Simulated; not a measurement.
Values are calculated unless marked as measured or tabulated.
The californium ion Cf76+, 22 electrons, occupied as [Ar] 3d4 (the NIST ground configuration). Code: a radial shooting solver on a logarithmic mesh with Libxc functionals. Model: non-relativistic Kohn-Sham, LDA (Slater exchange, Perdew-Wang correlation), spin-unpolarised, spherical densities, point nucleus; relativity is left out, which matters for an element this heavy.

Radial electron density D(r) = 4 pi r^2 rho(r):

r (bohr)  D(r) (e/bohr)
0.00169           17.46
0.002114          25.14
0.002624          35.06
0.003256          47.73
0.004042          63.10
0.005016          80.46
0.006275          98.82
0.007788          114.2
0.009666          124.2
0.012             126.8
0.01489           122.7
0.01848           117.4
0.02312           119.4
0.02869           134.1
0.03561           155.8
0.0442            167.2
0.05485           153.1
0.06808           120.5
0.08517           97.81
0.1057            101.3
0.1312            104.4
0.1628            78.70
0.2021            37.26
0.2508            10.01
0.3138            1.244
0.3894          0.07158
0.4833         0.001490

D(r) has 3 maxima, at r = 0.0115, 0.0442, 0.123 bohr, and minima at 0.0200, 0.0908 bohr, inside which lie 1.94, 11.32 electrons.

The run behind this took 0.05 s of wall time on one thread (processor not recorded).
